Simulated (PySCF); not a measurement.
Q: What does the PBE0-D3(BJ)/def2-SVP structure of `ClC1=CC[SiH2][SiH2]1` look like in three dimensions?

A: 
```xyz
13
C3H7ClSi2 angstrom
Cl     2.5793   -0.8592   -0.2045
C      1.1072   -0.1249    0.3690
C     -0.0697   -0.7644    0.2441
C     -1.3779   -0.1947    0.7150
Si    -1.1464    1.5453    1.4866
Si     1.1670    1.5839    1.1664
H     -0.0857   -1.7565   -0.2257
H     -2.0906   -0.1473   -0.1273
H     -1.8416   -0.8774    1.4488
H     -1.9068    2.5860    0.7308
H     -1.5856    1.5741    2.9147
H      2.0148    1.5784    2.3963
H      1.7041    2.6049    0.2180
```

Any rigid rotation of these coordinates is as good. Atoms count from 1 in this order. The 5-membered ring C2–C3–C4–Si5–Si6 has internal angles of 90.7° to 123.5° (sum 540°, against 540° for a flat polygon); it is planar, 0.00 Å rms from its mean plane, widest ring torsion 1°. Si5 (SiH2 silicon) has angles from 94.6° to 115.0°. The 6 heavy atoms lie in one plane (0.004 Å rms). The C–Si distances run from 1.887 Å (C2–Si6, drawn single) to 1.917 Å (C4–Si5, drawn single), a spread of 0.030 Å.

Bonds between heavy atoms (Å): Cl1–C2 1.742, C2=C3 1.345, C3–C4 1.503, C4–Si5 1.917, Si5–Si6 2.336, C2–Si6 1.887.

Method: PySCF 2.14.0, PBE0-D3(BJ)/def2-SVP geometry optimisation, gas phase.

Point group: Cs (every atom within 0.08 Å of its image). No PBE0-D3(BJ)/def2-SVP frequencies stand behind this structure, so it isn't proved a minimum.

The PBE0-D3(BJ)/def2-SVP geometry optimisation behind this (13 atoms in its input) took 24 s (wall time) on one thread of Intel Xeon 6975P-C, with a peak memory of 0.52 GiB. The host was shared with other jobs.
